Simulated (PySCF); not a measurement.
Screening by computed properties: pick the candidate that meets the target.

All species are isolated and taken at one optimised geometry, non-relativistic unless stated; the electronic structure was computed with PySCF and density fitting.

The conformers computed, where there is a choice (atom-mapped SMILES and torsion angles):
- `[CH2:1]=[CH:2][P:3]([CH3:4])[C:5]#[C:6][CH3:7]`: C1–C2–P3–C4 24°
- `[OH:1][B:2]([OH:3])[CH:4]1[CH2:5][CH2:6]1`: O1–B2–C4–C5 34°, H–O1–B2–O3 0°, H–O3–B2–O1 180°
- `[CH3:1][CH2:2][N+:3]([AlH3-:4])([CH2:5][CH3:6])[CH2:7][CH3:8]`: C1–C2–N3–Al4 -64°, C2–N3–C5–C6 59°, C2–N3–C7–C8 62°
- `[CH3:1][CH2:2][S:3][CH:4]1[CH2:5][CH2:6]1`: C1–C2–S3–C4 68°, C2–S3–C4–C5 71°

The conformers of `SC1CCCC1` aren't listed.

Question: Wanted: vertical ionisation energy between 8.6 eV and 10 eV (ΔSCF CAM-B3LYP/def2-SVPD) and lowest triplet excitation (Tamm–Dancoff) above 6 eV (TDA CAM-B3LYP/def2-SVPD), at PBE0-D3(BJ)/def2-SVP geometries. Which candidate meets both?
A. `C1CCCC1S`
B. `OB(O)C1CC1`
C. `CC[N+]([AlH3-])(CC)CC`
D. `[C-]#[N+]CC#C`
E. `C=CP(C)C#CC`

Answer: C. Computed values:
| species | vertical ionisation energy | lowest triplet excitation (Tamm–Dancoff) |
| --- | --- | --- |
| C=CP(C)C#CC | 8.14 eV | 4.02 eV |
| C1CCCC1S | 9.01 eV | 5.14 eV |
| CC[N+]([AlH3-])(CC)CC | 9.45 eV | 6.52 eV |
| OB(O)C1CC1 | 10.62 eV | 7.60 eV |
| [C-]#[N+]CC#C | 10.96 eV | 5.31 eV |

Question: Wanted: static isotropic polarisability above 90 au (CAM-B3LYP/def2-SVPD) and HOMO–LUMO gap above 8.7 eV (CAM-B3LYP/def2-SVPD), at PBE0-D3(BJ)/def2-SVP geometries. Which candidate meets both?
A. `OB(O)C1CC1`
B. `C=CP(C)C#CC`
C. `S(CC)C1CC1`
D. `C1(S)CCCC1`
E. `[N+](CC)(CC)(CC)[AlH3-]`
F. `[C-]#[N+]CC#C`

Answer: E. Computed values:
```csv
species,static isotropic polarisability,HOMO–LUMO gap
[C-]#[N+]CC#C,49.6 au,10.74 eV
OB(O)C1CC1,55.3 au,10.35 eV
C1(S)CCCC1,77.6 au,9.11 eV
S(CC)C1CC1,80.4 au,8.97 eV
C=CP(C)C#CC,102.4 au,8.40 eV
[N+](CC)(CC)(CC)[AlH3-],112.7 au,9.49 eV
```

Question: Wanted: HOMO energy above -8 eV (CAM-B3LYP/def2-SVPD) and smallest rotational constant below 1.4 GHz (PBE0-D3(BJ)/def2-SVP), at PBE0-D3(BJ)/def2-SVP geometries. Which candidate meets both?
A. `CCSC1CC1`
B. `[C-]#[N+]CC#C`
C. `[N+]([BH2-]F)#CC`
D. `C1(B(O)O)CC1`
E. `CC[N+]([AlH3-])(CC)CC`
F. `C=CP(C)C#CC`

Answer: F. Computed values:
```csv
species,HOMO energy,smallest rotational constant
[C-]#[N+]CC#C,-9.85 eV,2.706 GHz
C1(B(O)O)CC1,-9.70 eV,2.136 GHz
[N+]([BH2-]F)#CC,-8.70 eV,1.924 GHz
CC[N+]([AlH3-])(CC)CC,-8.57 eV,1.144 GHz
CCSC1CC1,-7.67 eV,1.560 GHz
C=CP(C)C#CC,-7.47 eV,0.959 GHz
```

Wall times with 8 to 26 atoms in the input: PBE0-D3(BJ)/def2-SVP geometry optimisation (6 runs), 12 s to 3.2 min each; TDDFT CAM-B3LYP/def2-SVPD (7 runs), 15 s to 9.1 min each. They ran on one thread of Arm Neoverse V1 or Intel Xeon Platinum 8488C (where recorded). Each time covers all that its run computed. Some hosts were shared with other jobs, which can slow a run.
